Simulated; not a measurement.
The berkelium ion Bk42+, configuration [Kr] 4d10 4f9. Method: scalar-relativistic Kohn-Sham, SCAN, spin-polarised, spherical densities, finite nucleus; open shells are filled with parallel spins first (spin-orbit coupling, left out, can overturn this in heavy ions); meta-GGA in the generalised Kohn-Sham scheme; Fermi nuclear charge, rms radius 5.82 fm (estimated from 0.836 A^(1/3) + 0.57 fm); computed with a radial shooting solver on a logarithmic mesh with Libxc functionals.

Normalised radial functions P(r) = r R(r), r in bohr:

r,4p up,4d down
0.001351,0.0230,0.0002
0.001936,0.0404,0.0005
0.002775,0.0705,0.0012
0.004009,0.1230,0.0031
0.005747,0.2080,0.0079
0.008237,0.3400,0.0199
0.01181,0.5265,0.0487
0.01692,0.7468,0.1147
0.02426,0.9126,0.2535
0.03477,0.8364,0.5091
0.04983,0.2985,0.8850
0.07142,-0.6535,1.2261
0.1024,-1.2993,1.1143
0.1467,-0.5883,0.1320
0.212,1.2751,-1.3903
0.3039,2.1354,-2.0380
0.4356,1.2514,-1.3018
0.6243,0.2780,-0.3562
0.8948,0.0178,-0.0319

4p up: eigenvalue -2804.1 eV, 2 radial nodes at r = 0.0563, 0.166 bohr, <r> = 0.306 bohr, 90 % of the charge inside 0.439 bohr. 4d down: eigenvalue -2388.2 eV, 1 radial node at r = 0.152 bohr, <r> = 0.312 bohr, 90 % of the charge inside 0.456 bohr.

Cost: the calculation behind this needed 0.21 s (wall time) on one thread (processor not recorded).
